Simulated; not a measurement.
C₄H₁₂AlN⁺, that is AlMe2(NMe2) with one electron fewer. Total charge 1; doublet. Geometry PBE-D4/def2-SVP.

Cartesian coordinates in Å:
```
Al -0.205 -0.830 -0.566
C 0.841 -0.843 -2.204
H 1.871 -0.455 -2.071
H 0.341 -0.217 -2.975
H 0.901 -1.875 -2.605
C -1.531 -1.960 0.293
H -2.007 -2.623 -0.459
H -2.326 -1.388 0.813
H -1.038 -2.614 1.046
N 0.185 0.754 0.514
C 0.268 2.068 -0.069
C 0.405 0.668 1.934
H -0.359 2.797 0.493
H -0.021 2.061 -1.137
H 1.316 2.451 0.005
H 0.435 -0.382 2.282
H 1.343 1.194 2.228
H -0.419 1.192 2.479
```

(1) Estimate the α-spin orbital energies around the gap (eV) with PBE-D4/def2-TZVP, PBE0-D4/def2-TZVP.

## Answers

(1) 
| orbital | PBE-D4/def2-TZVP | PBE0-D4/def2-TZVP |
| --- | --- | --- |
| HOMO−5 | -13.72 | -15.11 |
| HOMO−4 | -13.58 | -14.97 |
| HOMO−3 | -13.52 | -14.93 |
| HOMO−2 | -12.29 | -13.64 |
| HOMO−1 | -11.73 | -13.51 |
| HOMO | -11.02 | -12.23 |
| LUMO | -5.86 | -5.04 |
| LUMO+1 | -5.10 | -4.28 |
| LUMO+2 | -3.77 | -2.94 |
| LUMO+3 | -3.38 | -2.54 |
| LUMO+4 | -3.21 | -2.42 |
| LUMO+5 | -2.76 | -1.90 |
| β HOMO | -11.18 | -12.31 |
| β LUMO | -9.90 | -8.80 |

Wall time of the runs with 18 atoms in the input: PBE-D4/def2-TZVP single point, 6.5 s; PBE0-D4/def2-TZVP single point, 13 s. They ran on 2 threads of AMD EPYC 7R13. Each time covers all that its run computed. The hosts were shared with other jobs. The program was a development build.
